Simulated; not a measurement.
The cluster Si₄C₃, relaxed as a singlet with RKS r2SCAN-D4/def2-SVP, starting from the GFN2-xTB geometry. Force threshold 0.02 eV/Å.

The structure comes from a short search, and lower isomers may exist.

Start:

```xyz
7

Si   -0.2600   -1.6160    1.8402
Si    0.6799   -1.8961   -0.1752
Si   -0.7378    0.5330    1.3449
Si   -0.9510    2.5574    0.3163
C     0.9790   -0.9042   -1.6348
C    -0.1493    1.1059   -0.4863
C     0.4391    0.2199   -1.2050
```

Problem. Estimate the energy that the relaxation releases and the steps that it takes.

Solution. 0.83 eV, in 8 steps; 17 s on 4 threads of Arm Neoverse V1 on a shared host. No frequencies were taken in this run, so the end may be a saddle point.

Problem. Does the start keep its bonding and symmetry?

Solution. Bonds formed: Si2–Si3 (atoms count from 1). Point group Cs at the start, Cs at the end, both within 0.05 Å.

Problem. Predict the relaxed structure.

Solution. 
Cartesian coordinates in Å:
```
Si -0.284 -1.734 1.987
Si 0.533 -1.568 -0.076
Si -0.637 0.376 1.224
Si -0.932 2.509 0.309
C 1.012 -0.908 -1.710
C -0.151 1.150 -0.515
C 0.459 0.174 -1.219
```
Bond lengths: 4 × Si–Si 2.23 to 2.62 Å; 4 × C–Si 1.77 to 2.08 Å; 2 × C–C 1.31 to 1.35 Å.
